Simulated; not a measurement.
The numbers below are computed, except where a source is named.
Np12+, 81 electrons, occupied as [Hg] 6p1.

Level of theory: Dirac Kohn-Sham, relativistic LDA (MacDonald-Vosko exchange, VWN5 correlation), spin-unpolarised, spherical densities, finite nucleus; open shells fill j = l - 1/2 first; Fermi nuclear charge, rms radius 5.7436 fm (a radial shooting solver on a logarithmic mesh with Libxc functionals).

Energy parts (hartree):
part                       energy
total                 -28740.0321
kinetic                35185.5175
electron-nucleus      -73665.3714
Hartree                10135.2440
exchange-correlation    -395.4222

Orbitals (lengths in bohr, moments of r in powers of bohr; r(90%) holds 90 % of the orbital's charge):
orbital  occ.  eigenvalue (hartree)   <1/r>      <r>      <r^2>  r(90%)  small-component weight
1s1/2       2             -4336.082   124.1  0.01351  0.0002568  0.0250                1.29e-01
2s1/2       2             -819.7503   31.46  0.05589   0.003772  0.0885                3.06e-02
2p1/2       2             -792.1521   31.43  0.04517   0.002591  0.0765                3.08e-02
2p3/2       4             -646.1013   23.00  0.05548   0.003751  0.0902                2.59e-02
3s1/2       2             -213.1555   11.45   0.1454    0.02437   0.215                1.05e-02
3p1/2       2             -200.3772   11.37   0.1364    0.02183   0.207                1.05e-02
3p3/2       4             -166.5820   9.133   0.1549    0.02792   0.232                9.08e-03
3d3/2       4             -146.0741   9.044   0.1334    0.02089   0.207                8.99e-03
3d5/2       6             -139.2095   8.595   0.1389    0.02251   0.214                8.63e-03
4s1/2       2             -59.86360   4.921   0.3156     0.1126   0.452                3.85e-03
4p1/2       2             -54.04053   4.815   0.3134     0.1119   0.455                3.75e-03
4p3/2       4             -45.15024   4.042   0.3500     0.1391   0.505                3.20e-03
4d3/2       4             -35.78968   3.869   0.3458     0.1378   0.512                3.00e-03
4d5/2       6             -34.14744   3.711   0.3567     0.1464   0.527                2.86e-03
4f5/2       6             -21.78519   3.455   0.3440     0.1384   0.532                2.53e-03
4f7/2       8             -21.34994   3.396   0.3493     0.1426   0.540                2.48e-03
5s1/2       2             -18.68658   2.213   0.6505     0.4727   0.917                1.28e-03
5p1/2       2             -16.37255   2.108   0.6734     0.5087   0.956                1.19e-03
5p3/2       4             -14.16585   1.826   0.7474     0.6256    1.06                1.00e-03
5d3/2       4             -10.70071   1.630   0.8183     0.7560    1.18                8.29e-04
5d5/2       6             -10.35297   1.575   0.8416     0.7991    1.21                7.91e-04
6s1/2       2              -7.80155   1.068    1.276      1.804    1.77                4.27e-04
6p1/2       1              -6.95831   1.002    1.352      2.028    1.88                3.87e-04
6p3/2       0              -6.35193  0.9048    1.470      2.394    2.04                3.43e-04

The highest occupied level is 6p1/2 at -189.35 eV. The electron density at the nucleus is 6.635e+06 e/bohr^3. For comparison, the ionisation energy in NIST's Atomic Spectra Database is 196 eV (theoretical). In exact Kohn-Sham theory the highest level is minus the ionisation energy; the functional's error, spin-orbit coupling or QED terms that a run lacks, the filling of open shells and the uncertainty of a tabulated value can all part the two. The density falls to 0.001 e/bohr^3 at r = 2.47 bohr. Summed over all electrons, <r^2> = 22.78 bohr^2, which gives a Langevin (diamagnetic) susceptibility term of -18 x 10^-6 cm^3/mol.

Beside tabulated values, note that spin-unpolarised runs miss the spin-polarisation part of the exchange energy of open shells.

The calculation behind this needed 0.16 s of wall time on one thread (processor not recorded).
